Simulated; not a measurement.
`C[O][Y]([CH3])[Cl]`. Total charge 0; spin multiplicity 1. Y: def2 effective core potential.

Cartesian coordinates in Å:
```
C 0.0096 2.4389 -0.4592
O 0.3526 1.0979 -0.3353
Y 0.9672 -0.7695 -0.0210
C -0.8163 -2.2625 0.2908
Cl 3.1799 -1.3875 0.9302
H 0.8947 3.0835 -0.3984
H -0.6838 2.7405 0.3345
H -0.4819 2.6284 -1.4209
H -1.3894 -2.0129 1.1950
H -0.4872 -3.3026 0.4153
H -1.5454 -2.2542 -0.5308
```

Q: What are the harmonic wavenumbers in cm⁻¹ at PBE0-D4/def2-TZVP (finite differences of forces, unscaled)? (Best estimate.)

A: Computed: 24, 34, 37, 61, 94, 155, 172, 332, 373, 437, 452, 505, 1155, 1180, 1181, 1203, 1423, 1424, 1477, 1491, 1492, 2994, 3000, 3063, 3065, 3066, 3076.

Q: Is this a minimum?

A: Yes, all 27 modes are real.

Q: Give the ideal-gas thermochemistry at 298.15 K and 1 bar (rigid rotor, harmonic oscillator; point group C1, symmetry number 1).

A: Zero-point energy 197.2 kJ/mol; H(298) − E = 225.5 kJ/mol; entropy 440.8 J/(mol·K), of which translation 172.9, rotation 120.9, vibration 147.0; G(298) − E = 94.1 kJ/mol. Modes under 100 cm⁻¹ are hindered rotations or soft bends, so the harmonic entropy is rough.

Wall-clock times of runs on this molecule (11 atoms): PBE0-D4/def2-TZVP relaxation, 43 s; PBE0-D4/def2-TZVP vibrational analysis, 73 s. They ran on 4 threads of AMD EPYC 9R45. The hosts were shared with other jobs. The program was a development build.
